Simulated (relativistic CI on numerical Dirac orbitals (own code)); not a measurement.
**Energy levels of Lr VI**

Calculated at this level of theory: Dirac-Coulomb-Breit CI, orbitals from a KLI potential per configuration, a model potential for QED, valence Slater integrals scaled by 0.85, P86 correlation energy added to each configuration (own radial code, finite nucleus).

Configurations in the expansion (outside the closed core [Xe] 4f14): 5d10.5f12.6s2.6p6, 5d10.5f14.6s2.6p4, 5d10.5f13.6s2.6p5, 5d10.5f12.6s2.6p5.6d, 5d10.5f11.6s2.6p6.6d, 5d10.5f11.6s2.6p6.7s, 5d10.5f12.6s2.6p5.6f, 5d10.5f11.6s2.6p6.7p, 5d10.5f13.6s2.6p4.6d, 5d10.5f11.6s2.6p6.8s, 5d10.5f12.6s.6p6.6d, 5d10.5f14.6p6, 5d10.5f14.6s.6p5, 5d10.5f13.6s.6p6, 5d10.5f12.6s2.6p4.7s2, 5d9.5f13.6s2.6p6. Levels of other configurations are missing.

The lowest level is 5d10.5f12.6s2.6p6 3H_6, with 97 % of that term; Hund's rules for 5d10.5f12.6s2.6p6 give 3H with J = 6, in agreement.

```
No.         Configuration  Term  J   E (eV)    %  Lifetime (s)
  1     5d10.5f12.6s2.6p6    3H  6   0.0000   97              
  2     5d10.5f12.6s2.6p6    3F  4   0.4328   59      2.22e+05
  3     5d10.5f12.6s2.6p6    1D  2   1.9249   50      1.62e+02
  4     5d10.5f12.6s2.6p6    3H  5   2.4633  100      4.86e-03
  5     5d10.5f12.6s2.6p6    3F  4   2.9605   36      1.13e-02
  6     5d10.5f12.6s2.6p6    3F  3   3.0975  100      6.22e-03
  7     5d10.5f12.6s2.6p6    3P  0   4.3901   75      3.67e+00
  8     5d10.5f12.6s2.6p6    3P  2   4.5443   55      7.02e-03
  9     5d10.5f12.6s2.6p6    1I  6   5.1584   96      1.21e-02
 10     5d10.5f12.6s2.6p6    3H  4   5.3531   64      3.06e-03
 11     5d10.5f12.6s2.6p6    3P  1   5.5618  100      8.92e-03
 12     5d10.5f12.6s2.6p6    1D  2   6.9271   48      2.74e-03
 13     5d10.5f12.6s2.6p6    1S  0  10.6390   74      1.06e-03
 14     5d10.5f13.6s2.6p5    1F  3  12.1595   53      1.75e-03
 15     5d10.5f13.6s2.6p5    3F  4  12.2324   77      1.06e-03
 16     5d10.5f13.6s2.6p5    3G  5  12.3661  100      1.94e-03
 17     5d10.5f13.6s2.6p5    1D  2  13.8974   54      1.40e-03
 18     5d10.5f13.6s2.6p5    3F  3  14.4213   57      1.18e-03
 19     5d10.5f13.6s2.6p5    3F  2  15.1231   53      1.14e-03
 20     5d10.5f13.6s2.6p5    3G  4  15.8683   50      9.57e-04
 21     5d10.5f13.6s2.6p5    3D  1  15.8976  100      1.45e-03
 22          5f11(4I°).6d   5G°  6  20.7102   60      2.61e-06
 23          5f11(4I°).6d   5H°  7  21.0087   58      2.23e-04
 24          5f11(4I°).6d   3L°  9  21.2549   47              
 25          5f11(4I°).6d   5I°  8  21.4722   33              
 26          5f11(2G°).6d   3F°  4  21.8528   29      2.01e-06
 27          5f11(4F°).6d   5G°  5  22.2013   22      7.40e-08
 28          5f11(2G°).6d   3F°  3  22.3232   26      4.54e-07
 29  5d10.5f11.6s2.6p6.6d   3H°  6  22.3904   24      5.74e-08
 30          5f11(2H°).6d   3H°  5  22.4201   28      5.38e-08
```

Energies count from the lowest computed level; ° marks odd parity; lifetimes are radiative, by E1, M1, E2 decay to levels of this space only; some are left blank where a channel outside the calculation adds to the decay or the decay crosses a small, uncertain gap. Percentages are summed over parent terms; the parents shown are those of the largest component, closed shells are left out there.

The mean weight of the leading LS term, summed over parents, in these 30 levels is 61 %, and that of the leading jj configuration (from the same eigenvectors) 92 %, so jj coupling describes them better and the LS labels are nominal.

At this charge configurations can still be misplaced by up to about 7 % of their energy. Levels and lines within the n = 5 or 6 shells can be off by up to 10 % or somewhat more, and those that change n by about 2 %, since core polarisation is missing. Levels that differ in their count of f electrons can be misplaced by several ten thousand cm⁻¹, since the correlation energy of f electrons is missing or only estimated; rates across such gaps can be off by orders of magnitude.

LS names give the leading component of a level, which can be under half, so a name can repeat, a term be missing and a line seem to break the LS rules.

Timing: the calculation behind this needed 3.8 s of wall time on one thread (processor not recorded).
